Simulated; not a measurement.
F⁻ ··· C$_{3}$H$_{3}$N

The pair of F⁻ (SMILES [F-], atom 1) and C$_{3}$H$_{3}$N (SMILES C=CC#N, atoms 2–8), both closed shells, in one local arrangement (a lower one may exist), relaxed at PBE0-D4/def2-TZVPD:

```
8
angstrom
F -0.2088 0.2620 -1.9776
C -0.3451 0.6600 -0.5199
C 0.5175 -0.0086 0.4029
C 0.1710 -1.2144 0.9986
N -0.1201 -2.2146 1.5325
H -1.4056 0.4652 -0.3457
H -0.1567 1.7345 -0.5964
H 1.5477 0.3156 0.5057
```

Basis: def2-TZVPPD, with def2-QZVPPD for the basis limit; cores frozen in the correlated methods. B3LYP uses VWN-RPA correlation. Extrapolation: Hartree–Fock as exp(−7.88 √X), correlation as X^−2.97. Interaction energies count from these two fragments, frozen as in the pair, with the counterpoise correction; negative means bound.

Q: What is the interaction energy by CCSD(T) at an estimated basis limit (MP2 extrapolated from triple and quadruple zeta, plus CCSD(T) − MP2 in triple zeta)? (Judge from chemistry; the value comes from the calculation.)

A: Computed: -38.43 kcal/mol. Hartree–Fock alone gives -45.80 kcal/mol at the basis limit. It counts from the two fragments frozen as in the pair.

The same quantity by other methods in triple zeta, and each one's difference from that estimate:
```csv
method,E_int (kcal/mol),difference
PBE-D4,-42.48,-4.05
revPBE-D4,-39.81,-1.38
BLYP-D4,-36.10,2.33
r2SCAN-D4,-46.10,-7.67
B97M-V,-44.09,-5.65
PBE0-D4,-47.62,-9.19
B3LYP-D4,-41.51,-3.07
HSE06-D4,-47.65,-9.22
wB97X-V,-45.71,-7.28
wB97M-V,-44.88,-6.45
B2PLYP,-38.10,0.33
HF,-45.18,-6.75
MP2,-35.04,3.39
CCSD,-37.21,1.22
CCSD(T),-35.19,3.24
```
Differences are method less estimate.

Q: Which atoms make the shortest contact between the fragments?

A: F1 and C2, 1.52 Å apart.

Energy to bend the free fragments (PBE0-D4 minima) into their shapes in the pair, CCSD(T)/def2-TZVPPD: C$_{3}$H$_{3}$N 15.85 kcal/mol. This must be added to the interaction energy to get the binding energy from relaxed fragments.

Basis-set superposition shift (counterpoise-corrected less uncorrected): CCSD(T) 2.47; MP2 2.52; HF 0.08; PBE0-D4 0.11; wB97M-V 0.10 kcal/mol.

No T1 diagnostic of these runs exceeds 0.023. The restricted Hartree–Fock reference is unstable towards an unrestricted one at one or more of these structures.

For scale, one of the runs: CCSD(T)/def2-TZVPPD, 239 basis functions, launched by `dft run in.yaml --threads 4 --pin off --events-out ev --progress --plain --max-ram 9574MiB`. The run took 2 min on 4 CPU threads of an Arm Neoverse V1 (shared host), with 4.9 GiB of host memory at its peak.
